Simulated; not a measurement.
Species: B. Configuration: [He] 2s2 2p1 (the NIST ground configuration).

Method: scalar-relativistic Kohn-Sham, r2SCAN, spin-polarised, spherical densities, finite nucleus; open shells are filled with parallel spins first; meta-GGA in the generalised Kohn-Sham scheme; Fermi nuclear charge, rms radius 2.406 fm; computed with a radial shooting solver on a logarithmic mesh with Libxc functionals.

Energy parts (hartree):
part                     energy
total                 -24.62923
kinetic                24.54854
electron-nucleus      -56.91977
Hartree                11.57438
exchange-correlation   -3.83238

Orbitals (lengths in bohr, moments of r in powers of bohr; <r^-3> diverges for s and p1/2; r(90%) holds 90 % of the orbital's charge):
orbital  occ.  eigenvalue (hartree)    <r^4>   <r^2>  r(90%)  <r^-3>
1s up       1              -6.75570  0.05741  0.1463   0.589       -
1s down     1              -6.74334  0.05648  0.1455   0.588       -
2s up       1              -0.38650    39.25   4.535    3.09       -
2s down     1              -0.32489    44.12   4.764    3.17       -
2p up       1              -0.14806    96.54   6.429    3.81  0.7964
2p down     0              -0.09479    101.3   6.736    3.89  0.7413

The highest occupied level is 2p up at -4.029 eV. The density falls to 0.001 e/bohr^3 at r = 3.90 bohr. For comparison, the ionisation energy in NIST's Atomic Spectra Database is 8.298 eV (measured). In exact Kohn-Sham theory the highest level is minus the ionisation energy, but local and semilocal functionals leave it too shallow, through self-interaction and a potential that decays too fast; potentials with the right tail come closer.

Timing: the run behind this took 0.1 s of wall time on one thread (processor not recorded).
